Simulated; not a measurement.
FH6NSi2: structure from calculated spectroscopic constants

These gas-phase data were calculated for one isomer of FH6NSi2 at PBE0-D3(BJ)/def2-SVP (harmonic, unscaled wavenumbers; equilibrium rotational constants with average atomic masses):

| Item | Value |
| --- | --- |
| rotational constants | 5.73, 2.862, 2.142 GHz |
| all wavenumbers above 1500 cm⁻¹ | 3714, 3613, 2256, 2237, 2227, 2215, 1545 |
| dipole moment | 1.88 D (PBE0/def2-TZVPD) |

Candidates:

(1) `F[SiH2]N[SiH3]`, a singlet
(2) `N[Si@H](F)[SiH3]`, a singlet

Q: Which structure fits?

A: Candidate (2). 2 modes lie between 3250 and 3800 cm⁻¹, one for each N–H bond, while (1) has 1.

The same quantities for all candidates:

```tsv
	rotational constants (GHz)	wavenumbers above 1500 cm⁻¹	dipole (D)	E above the lowest, PBE0-D3(BJ)/def2-SVP (kcal/mol)
(1)	11.27, 2.002, 1.873	3612, 2288, 2274, 2254, 2231, 2223	1.78	0.0
(2)	5.73, 2.862, 2.142	3714, 3613, 2256, 2237, 2227, 2215, 1545	1.88	10.5
```

Each candidate is one conformer. Programs: an electronic-structure code.

Time and hardware: 6 timed runs behind this (inputs of 10 atoms) took 27 s to 6.9 min of wall time each (median 2.7 min), on one thread of AMD EPYC (Zen 3). The hosts were shared with other jobs. The program was a development build.
